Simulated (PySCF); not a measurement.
# Unknown compound

An unknown has the formula C7H5Cl. Its calculated NMR data are:

1H NMR (300 MHz, computed): δ 6.77 (d, 1H), 6.55 (m, 1H), 6.53 (m, 1H), 5.05 (m, 1H), 3.01 (s, 1H).

13C{1H} NMR (computed): δ 153.4 (CH), 147.2 (CH), 142.5 (CH), 133.8 (C), 93.7 (CH), 83.4 (C), 66.3 (CH).

Theoretical values (PySCF): NMR shieldings at PBE0/pcSseg-1/GIAO, structure optimised with GFN2-xTB. Relativity neglected, single conformer, no solvent model.

δ = σ(ref) − σ, references computed at the same level: 1H (σref 31.72) and 13C (σref 186.93) vs TMS.

Q: Which candidate is it?
A. Clc1ccc2c(c1)C2
B. C=CC#CC#CCCl
C. C#CC1=C[C@@H](Cl)C=C1

A: C. 

Rings plus π bonds: 5 (1 ring in the answer). 7 carbon signals for 7 carbons: no two carbons are equivalent. Carbon types of the structure: 2 × C, 5 × CH, which accounts for all hydrogens. δC 153.4, 147.2, 142.5: alkene CH; the olefinic region. δC 133.8: fully substituted alkene carbon; an sp2 carbon of a C=C bond. δC 93.7: terminal alkyne carbon; the triple bond shields along its axis, which puts it between sp3 and sp2 carbons. δC 83.4: alkyne carbon; sp carbons lie upfield of alkene carbons because the cylindrical π system leaves one tensor component strongly shielded. δC 66.3: allylic sp3 CH bonded to Cl; pulled downfield by the heteroatom.

The others: Clc1ccc2c(c1)C2 would give 4 signals for carbon-bound and other non-exchanging H, not 5; C=CC#CC#CCCl would give 4 signals for carbon-bound and other non-exchanging H, not 5.

Carbons that carry Cl, above all several Cl atoms, come out too deshielded, partly because spin–orbit coupling is missing. Shifts are as computed. Against solution values, carbons near 30 ppm lie about +3 ppm off and those near 130 ppm about +5 ppm; carbons on Cl a further +6 ppm. Of 1211 compounds with measured shifts, 218 miss one by over three times the rms of a fit or turn the order of signals round; such compounds aren't used in these exercises. Multiplicities follow the n + 1 count of equivalent neighbours, as no J values were calculated; m marks all less simple cases, F and P coupling included.

Cost: 3 timed runs behind this (PBE0/pcSseg-1 NMR shielding; inputs of 13 atoms) needed 24 to 36 s of wall time each, on one thread of Arm Neoverse N1 or Arm Neoverse V1 (where recorded). Some hosts were shared, so the times are rough.
